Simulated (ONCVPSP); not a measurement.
**Plane-wave convergence, ONCV potential for Al (Z = 13)**

aluminium, optimised norm-conserving Vanderbilt (ONCV), made with ONCVPSP 4.0.1 (PBEsol, scalar-relativistic). Core [He], reference 2s2 2p6 3s2 3p1. Waves: 2s+3s: rc 1.30 bohr, ncon 4, nbas 7, qcut 10.9 1/bohr, 2 projectors; 2p+3p: rc 1.15 bohr, ncon 4, nbas 7, qcut 11 1/bohr, 2 projectors. Local part: polynomial inside 1.10 bohr (lpopt 3, dvloc0 0 Ha). Core correction: none.

Question: For each optimised wave give the share of its norm inside rc, the residual kinetic energy above qcut (Ha) and the cutoffs (Ha) for errors of 10, 1, 0.1 and 0.01 mHa per electron.

Answer:

```csv
wave,norm inside rc,residual KE,10 mHa,1 mHa,0.1 mHa,0.01 mHa
2s,0.977,1.1e-08,21.1,29.1,36.7,43.2
3s,0.070,7.5e-09,13.5,20.3,26.1,30.9
2p,0.939,1.3e-04,45.8,53.7,64.7,119.9
3p,0.022,4.2e-05,34.4,47.2,56.7,87.0
```

The occupied waves need 54 Ha and 65 Ha for 1 and 0.1 mHa. 1 of 4 tests not solved or not reliable.

Time and hardware: the ONCVPSP run behind this took 2.1 s of wall time on one thread (processor not recorded).
